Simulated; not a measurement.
Two isomers of C2H6BFSe: A = `CC[Se]BF`, B = `C[Se]B(C)F`.

Gas-phase electronic energies from the program, PBE0-D4/def2-TZVP geometries. CBS: MP2 limit from def2 TZ/QZ plus the TZ coupled-cluster correction, frozen cores. Functionals use def2-TZVPP. B3LYP here is the variant with VWN-RPA as its local correlation; programs differ in this. For Se outer-core shells are correlated without core-valence functions, which leaves a few kJ/mol of doubt a bond. Scalar relativity is left out up to krypton. Each species was taken in one conformer, which may not be the lowest.

A:

```xyz
11

C    -0.597   -1.212   -0.630
C     0.433   -0.805    0.399
Se    1.520    0.731   -0.169
B     0.321    2.164    0.268
F    -0.861    1.929    0.822
H    -1.141   -2.098   -0.286
H    -0.131   -1.451   -1.587
H    -1.323   -0.415   -0.796
H     1.156   -1.600    0.586
H    -0.025   -0.534    1.349
H     0.649    3.291    0.043
```

B:

Z-matrix (Å, degrees):
```
C
Se 1 1.950
H 1 1.087 2 110.4
H 1 1.088 2 106.4 3 -118.6
H 1 1.087 2 110.4 3 122.7
B 2 1.940 1 101.0 3 -60.3
F 6 1.334 2 114.2 1 179.7
C 6 1.559 2 127.0 1 0.3
H 8 1.096 6 108.9 2 113.7
H 8 1.089 6 115.0 2 -7.7
H 8 1.095 6 109.6 2 -130.5
```

**Question.** Which isomer does CCSD(T)/CBS put lower? Give the gap. (Estimate.)

**Answer.** Computed: B, by 44.1 kJ/mol.

**Question.** Give E(B) − E(A) in kJ/mol with B3LYP, MP2/def2-TZVPP, B2PLYP, PBE-D4, r2SCAN-D4, ωB97M-V, CCSD(T)/def2-TZVPP. (Best estimate.)

**Answer.** The program gave: B3LYP -46.9, MP2/def2-TZVPP -44.1, B2PLYP -45.8, PBE-D4 -46.9, r2SCAN-D4 -49.6, ωB97M-V -48.6, CCSD(T)/def2-TZVPP -44.3. None reverses the order clearly.

Largest T1 diagnostic: 0.012.

Wall times of runs on species here (11 atoms): PBE-D4/def2-TZVPP single point (2 runs), 2.9 to 4.6 s each; PBE0-D4/def2-TZVPP single point (2 runs), 3.6 to 6 s each; B97M-V/def2-TZVPP single point, 18 s; wB97M-V/def2-TZVPP single point (2 runs), 14 to 22 s each; PBE0-D4/def2-TZVP vibrational analysis, 5.4 min; CCSD(T)/def2-TZVPP single point (2 runs), 5.1 to 8.1 min each. They ran on 4 threads of Arm Neoverse V2 (where recorded). Some hosts were shared, and the program was a development build.
